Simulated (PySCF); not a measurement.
# (Et2Ga-mu-SMe)2: computed shieldings and shifts

(Et2Ga-mu-SMe)2, C10H26Ga2S2, point group C1.

Geometry:
| atom | x (Å) | y (Å) | z (Å) |
| --- | --- | --- | --- |
| Ga1 | 0.574 | -0.508 | 1.338 |
| C2 | -0.057 | -2.242 | 2.054 |
| C3 | 0.635 | -3.452 | 1.433 |
| C4 | 2.244 | 0.426 | 1.864 |
| C5 | 3.463 | -0.494 | 1.845 |
| S6 | 0.549 | -0.701 | -1.076 |
| C7 | 1.849 | 0.465 | -1.590 |
| Ga8 | -1.443 | 0.666 | -0.971 |
| C9 | -1.124 | 2.358 | -1.954 |
| C10 | -1.046 | 2.150 | -3.464 |
| C11 | -2.965 | -0.565 | -1.246 |
| C12 | -2.969 | -1.812 | -0.371 |
| S13 | -1.255 | 1.059 | 1.405 |
| C14 | -0.416 | 2.674 | 1.475 |
| H15 | -1.147 | -2.308 | 1.918 |
| H16 | 0.110 | -2.216 | 3.146 |
| H17 | 0.266 | -4.403 | 1.853 |
| H18 | 1.725 | -3.430 | 1.593 |
| H19 | 0.477 | -3.493 | 0.344 |
| H20 | 2.084 | 0.826 | 2.880 |
| H21 | 2.414 | 1.306 | 1.221 |
| H22 | 4.386 | 0.023 | 2.158 |
| H23 | 3.651 | -0.911 | 0.842 |
| H24 | 3.332 | -1.356 | 2.520 |
| H25 | 2.816 | 0.112 | -1.210 |
| H26 | 1.662 | 1.479 | -1.217 |
| H27 | 1.883 | 0.487 | -2.687 |
| H28 | -0.215 | 2.859 | -1.585 |
| H29 | -1.959 | 3.035 | -1.703 |
| H30 | -0.896 | 3.096 | -4.011 |
| H31 | -1.966 | 1.691 | -3.861 |
| H32 | -0.215 | 1.482 | -3.744 |
| H33 | -3.889 | 0.019 | -1.092 |
| H34 | -2.960 | -0.842 | -2.315 |
| H35 | -3.027 | -1.555 | 0.699 |
| H36 | -2.055 | -2.412 | -0.510 |
| H37 | -3.824 | -2.474 | -0.589 |
| H38 | -1.125 | 3.453 | 1.167 |
| H39 | 0.465 | 2.708 | 0.822 |
| H40 | -0.103 | 2.861 | 2.510 |

GIAO calculations in PySCF 2.14 on the PBE0-D3(BJ)/def2-SVP structure: isolated species, non-relativistic, equivalent atoms averaged; basis pcSseg-1 (pcSseg-2 on Ga).

Q: Give the isotropic shieldings (ppm) with PBE0.

A: 
```csv
atoms,environment,PBE0
Ga1/Ga8,"Ga bonded to 2 C, 2 S",1392
S6/S13,"sulfur bonded to C, 2 Ga",672
C7/C14,"carbon bonded to S, 3 H",170.1
C3/C5/C10/C12,"carbon bonded to C, 3 H",172.5
C2/C4/C9/C11,"carbon bonded to C, Ga, 2 H",179.2
H25/H26/H27/H38/H39/H40,hydrogen on a carbon bonded to S,29.11
H17/H18/H19/H22/H23/H24/H30/H31/H32/H35/H36/H37,hydrogen on a carbon bonded to C,30.09
H15/H16/H20/H21/H28/H29/H33/H34,"hydrogen on a carbon bonded to C, Ga",30.72
HOMO–LUMO gap (eV),–,6.97
```

Q: And the chemical shifts, against references computed in the same way?

A: 
```csv
atoms,"nucleus, reference",PBE0
Ga1/Ga8,"71Ga, [Ga(H2O)6]3+",425
S6/S13,"33S, CS2",-177
C7/C14,"13C, TMS",14.3
C3/C5/C10/C12,"13C, TMS",11.9
C2/C4/C9/C11,"13C, TMS",5.2
H25/H26/H27/H38/H39/H40,"1H, TMS",2.15
H17/H18/H19/H22/H23/H24/H30/H31/H32/H35/H36/H37,"1H, TMS",1.17
H15/H16/H20/H21/H28/H29/H33/H34,"1H, TMS",0.55
```

Relativistic effects, spin–orbit coupling among them, are left out; they matter for Ga and for the light atoms bonded to it. The averaged Ga atoms aren't alike in the static structure (σ from 1384 to 1399 ppm); the average presumes fast exchange among these sites.

The PBE0/pcSseg-1 Ga:pcSseg-2 NMR shielding run behind this (40 atoms in its input) took 3.5 min of wall time on 2 threads of Intel Xeon 6975P-C, with a peak memory of 5 GiB. The host was shared, so the time is rough.
